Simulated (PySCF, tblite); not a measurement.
Isomers of C7H9FOSi, one GFN2-xTB conformer each. Single-point energies are computed at PBE0/pcSseg-1 (PySCF, gas phase, no added dispersion term), electronic only.

Question: Rank them by PBE0/pcSseg-1 energy, lowest first (kJ/mol).
A. `[F:1][CH2:2][c:3]1[cH:4][cH:5][cH:6][c:7]([O:8][SiH3:9])[cH:10]1` with F1–C2–C3–C4 -177°, C6–C7–O8–Si9 180°
B. `[CH2:1]=[CH:2][CH2:3][C:4]1=[C:5]([F:6])[C:7](=[O:8])[SiH2:9][CH2:10]1` with C1–C2–C3–C4 117°, C2–C3–C4–C5 110°
C. `[CH2:1]=[C:2]1[C@@H:3]([C:4]#[C:5][CH3:6])[C@H:7]1[O:8][SiH2:9][F:10]` with C3–C7–O8–Si9 26°, C7–O8–Si9–F10 162°

Answer: A (0.0), B (176.1), C (179.9).

As drawn, the lowest has an aromatic ring, which the highest lacks; the highest has a three-membered ring, a C≡C bond and an Si–F bond, which the lowest lacks. Neighbours about 10 kJ/mol apart or less (C=CCC1=C(F)C(=O)[SiH2]C1 and C=C1[C@@H](C#CC)[C@H]1O[SiH2]F) can change places with a better method, another conformer or zero-point energy. GFN2-xTB itself gives, in the same order: 0.0, 345.4, 139.6. Both levels put the same isomer lowest; measured from each level's own lowest isomer, the values differ by up to 169.3 kJ/mol (C=CCC1=C(F)C(=O)[SiH2]C1: 345.4 against 176.1).

Which frontier levels, dipoles and rotational constants go with these structures?

```csv
SMILES,"HOMO (eV, PBE0/pcSseg-1)",LUMO (eV),dipole (D),"A, B, C (MHz)"
FCc1cccc(O[SiH3])c1,-6.73,-0.30,0.95,"1560, 788.1, 528.6"
C=CCC1=C(F)C(=O)[SiH2]C1,-6.86,-1.95,4.73,"1850, 767.0, 577.0"
C=C1[C@@H](C#CC)[C@H]1O[SiH2]F,-7.19,-0.56,3.18,"1171, 941.3, 608.6"
```

What happens when harmonic zero-point energies from GFN2-xTB frequencies are added?

| SMILES | ZPE (kJ/mol) | electronic (kJ/mol) | with ZPE (kJ/mol) |
| --- | --- | --- | --- |
| FCc1cccc(O[SiH3])c1 | 355.7 | 0.0 | 0.0 |
| C=CCC1=C(F)C(=O)[SiH2]C1 | 356.2 | 176.1 | 176.5 |
| C=C1[C@@H](C#CC)[C@H]1O[SiH2]F | 353.0 | 179.9 | 177.1 |

The zero-point energies span 3.2 kJ/mol. The order is unchanged.

Wall-clock times with 19 atoms in the input: PBE0/pcSseg-1 NMR shielding in PySCF (3 runs), 43 to 83 s each. They ran on one thread of various Arm Neoverse and Intel Xeon processors. Each time covers all that its run computed. The hosts were shared with other jobs.
